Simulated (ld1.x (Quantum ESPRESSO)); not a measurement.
## Scattering properties, TM potential for Ba (Z = 56)

- Element: Ba (Z = 56)
- Generator: ld1.x (Quantum ESPRESSO) 7.5
- Type: norm-conserving Troullier–Martins (Kleinman–Bylander form)
- Functional: LDA (PZ)
- Relativity: scalar-relativistic
- Frozen core: [Xe]
- Valence charge: 2
- Reference configuration: 5d0 6s2 6p0
- Partial waves: 6s (bound): rc 3.90 bohr; 5d (bound, empty): rc 2.70 bohr; 6p (bound, empty): rc 4.20 bohr
- Local potential: the p channel
- Core correction: none

The phase is arctan(r·u′/u) with u = r·R(r), unwrapped; energies in Ry, scanned from -2 to 5 Ry. A pole is an energy at which the radial function vanishes at the test radius. The pseudo phase is shifted by a multiple of π to meet the all-electron one at the reference energy, and phase errors are pseudo minus all-electron; the curves can meet again beyond the range given. Levels narrower than the energy grid can be missing from the lists of poles.

```csv
channel,radius (bohr),reference energy (Ry),"poles, all-electron","poles, pseudo",unbroken range about the reference energy with phases within 0.05 rad,phase error 1 Ry above the reference energy (rad)
s,4.57,-0.25,"0.41, 3.42","-0.36, 0.55, 3.60",-0.3 to 0.7,+0.053
p,4.57,-0.09,"-1.36, 0.98, 4.15","0.67, 2.26",-1.3 to 0.1,-0.176
d,4.57,-0.16,"0.04, 2.10","0.06, 3.04",below 0.3,+0.703
```

Note: ghost state, extra bound levels that the all-electron valence spectrum of the same l lacks: s at -5.0 eV. A true bound ghost makes a file unfit for plane-wave use.

Phases in the d channel:

```
E (Ry)  all-electron  pseudo
 -2.00         1.411   1.412
 -1.76         1.399   1.401
 -1.52         1.385   1.387
 -1.28         1.365   1.368
 -1.04         1.338   1.342
 -0.80         1.294   1.300
 -0.56         1.204   1.214
 -0.32         0.834   0.853
 -0.08        -1.338  -1.333
  0.16        -1.678  -1.651
  0.40        -1.835  -1.769
  0.64        -2.082  -1.885
  0.88        -2.983  -2.088
  1.12        -4.180  -2.648
  1.36        -4.482  -3.793
  1.60        -4.598  -4.298
  1.84        -4.663  -4.477
  2.08        -4.709  -4.566
  2.32        -4.747  -4.620
  2.56        -4.786  -4.658
  2.80        -4.832  -4.688
  3.04        -4.900  -4.713
  3.28        -5.037  -4.736
  3.52        -5.513  -4.759
  3.76        -7.074  -4.786
  4.00        -7.548  -4.819
  4.24        -7.681  -4.867
  4.48        -7.745  -4.955
  4.72        -7.783  -5.196
  4.96        -7.811  -6.468
```

The run behind this took 3.2 s of wall time on one thread (processor not recorded).
